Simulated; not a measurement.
Results of a calculation; reference values are marked as such.
Species: Db III. Configuration: [Hg] 5f14 6p5 6d2 7s2 (not the ground configuration).

Level of theory: Dirac Kohn-Sham, LDA (Slater exchange, Perdew-Wang correlation), spin-unpolarised, spherical densities, point nucleus; open shells fill j = l - 1/2 first (a radial shooting solver on a logarithmic mesh with Libxc functionals).

Energy parts (hartree):
total: -39771.7103
kinetic: 53852.2483
electron-nucleus: -107425.3493
Hartree: 14399.5849
exchange-correlation: -598.1943

Orbitals (lengths in bohr, moments of r in powers of bohr; <r^-3> diverges for s and p1/2; r(max) is where P^2 peaks; r(90%) holds 90 % of the orbital's charge):
orbital  occ.  eigenvalue (hartree)  <r^-3>    r(max)   <1/r>  r(90%)
1s1/2       2             -5943.092       -  0.006171   161.8  0.0208
2s1/2       2             -1171.631       -   0.03897   42.28  0.0727
2p1/2       2             -1133.466       -   0.02652   42.01  0.0621
2p3/2       4             -854.7057   57720   0.03736   26.60  0.0784
3s1/2       2             -308.2738       -    0.1113   15.00   0.177
3p1/2       2             -291.1462       -    0.1021   14.85   0.169
3p3/2       4             -224.7220   15200    0.1233   10.74   0.199
3d3/2       4             -199.4879    2742   0.09369   10.65   0.177
3d5/2       6             -187.2978    1928   0.09904   9.959   0.185
4s1/2       2             -85.05364       -    0.2465   6.406   0.368
4p1/2       2             -77.10055       -    0.2416   6.274   0.367
4p3/2       4             -58.66832    4307    0.2811   4.868   0.424
4d3/2       4             -46.65657   750.8    0.2673   4.701   0.423
4d5/2       6             -43.50223   510.5    0.2779   4.456   0.438
4f5/2       6             -27.66652   135.5    0.2294   4.232   0.426
4f7/2       8             -26.76548   124.2    0.2339   4.140   0.433
5s1/2       2             -21.01270       -    0.4962   2.934   0.725
5p1/2       2             -17.64489       -    0.5044   2.813   0.750
5p3/2       4             -12.63199    1162    0.5815   2.265   0.869
5d3/2       4              -7.84486   177.3    0.6088   2.051   0.956
5d5/2       6              -7.11784   117.7    0.6321   1.949   0.996
6s1/2       2              -3.87238       -     1.021   1.240    1.57
6p1/2       2              -2.80182       -     1.092   1.118    1.73
6p3/2       3              -1.93685   186.8     1.301  0.8883    2.10
5f5/2       6              -1.70862   19.50    0.7161   1.492    1.37
5f7/2       8              -1.58475   17.37    0.7313   1.449    1.41
7s1/2       2              -0.82010       -     2.416  0.4753    3.81
6d3/2       2              -0.80898   15.60     1.663  0.6327    3.02
6d5/2       0              -0.74720   9.828     1.758  0.5949    3.19
7p1/2       0              -0.59130       -     2.802  0.4031    4.48
7p3/2       0              -0.47672   26.56     3.335  0.3408    5.23
7d3/2       0              -0.24836   2.473     4.856  0.2397    7.72
7d5/2       0              -0.23820   1.676     5.062  0.2315    8.01
6f5/2       0              -0.18175  0.1997     4.489  0.2235    8.17
6f7/2       0              -0.18051  0.1928     4.538  0.2213    8.24

The highest occupied level is 6d3/2 at -22.013 eV. The density falls to 0.001 e/bohr^3 at r = 4.21 bohr.

Timing: the calculation behind this took 0.21 s of wall time on one thread (processor not recorded).
